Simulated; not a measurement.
Here is a job for the program: TeCl4 set as a triplet, at a nearly planar geometry. This is an excited state, since the molecule's ground state is a closed-shell singlet.
Input:
```yaml
crystal:
  periodic: [false, false, false]
  atoms:
    - {symbol: Te, position_ang: [-0.00000000, 0.00000000, -0.00000000]}
    - {symbol: Cl, position_ang: [1.50529057, -1.91103356, -0.16539007]}
    - {symbol: Cl, position_ang: [1.91460967, 1.50159192, 0.15746220]}
    - {symbol: Cl, position_ang: [-1.50510087, 1.91713111, -0.06769397]}
    - {symbol: Cl, position_ang: [-1.91479936, -1.50768947, 0.07562184]}
basis:
  gaussian:
    orbitals: def2-SVP
hamiltonian:
  xc: blyp
magnetization: {spin_polarized: true, initial_magnetization: 2}
```

Task: Estimate the total energy that BLYP/def2-SVP run with an electronic-structure code returns for this input.

Result: -2108.1676 Eh

Task: What is the computed <S^2> (BLYP/def2-SVP)?

Result: 2.002

Task: Estimate the number of basis functions that BLYP/def2-SVP returns for this input.

Result: 98
